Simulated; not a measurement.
Cartesian coordinates (Å):
```xyz
40

Si     0.9799     0.0000     0.6933
Si    -1.2930     2.2532     0.6793
Si    -3.5498    -0.0002     0.6793
Si    -1.2928    -2.2534     0.6790
Si     0.9604     0.0002    -2.5073
Si    -1.2944     2.2554    -2.5098
Si    -3.5500     0.0000    -2.5103
Si    -1.2942    -2.2552    -2.5101
O      0.0628     1.3583     1.0057
O      0.0631    -1.3586     1.0054
O      1.4211     0.0003    -0.9158
O     -2.6549     1.3596     1.0058
O     -1.2956     2.7184    -0.9155
O     -2.6547    -1.3598     1.0057
O     -4.0125    -0.0001    -0.9157
O     -1.2955    -2.7184    -0.9158
O      0.0638     1.3590    -2.8386
O      0.0639    -1.3587    -2.8387
O     -2.6536     1.3588    -2.8370
O     -2.6534    -1.3587    -2.8372
H     -1.2954     3.4630     1.5333
H     -4.7588    -0.0003     1.5334
H     -1.2951    -3.4633     1.5329
H      2.1682     0.0003    -3.3642
H     -1.2952     3.4639    -3.3646
H     -4.7586     0.0000    -3.3651
H     -1.2949    -3.4636    -3.3651
C      2.5112     0.0000     1.7757
C      3.3313     1.2666     1.4613
C      3.3323    -1.2655     1.4598
C      2.0659    -0.0011     3.2513
H      4.2485     1.2955     2.0888
H      3.6466     1.2931     0.3984
H      2.7503     2.1885     1.6674
H      3.6478    -1.2905     0.3968
H      2.7521    -2.1882     1.6646
H      4.2495    -1.2945     2.0872
H      1.4599    -0.8981     3.4922
H      1.4591     0.8951     3.4933
H      2.9538    -0.0011     3.9202
```
Charge 0, spin multiplicity 1.

Task: What is the computed dipole moment, LUMO, total energy, HOMO–LUMO gap and HOMO (PBE0-D3(BJ)/def2-SVP // PBE-D3(BJ)/def2-SVP)?

Result: 
```
Item                  Result
-------------  -------------
dipole moment         1.04 D
LUMO                 0.52 eV
total energy   -3378.3365 Ha
HOMO–LUMO gap        8.73 eV
HOMO                -8.20 eV
```
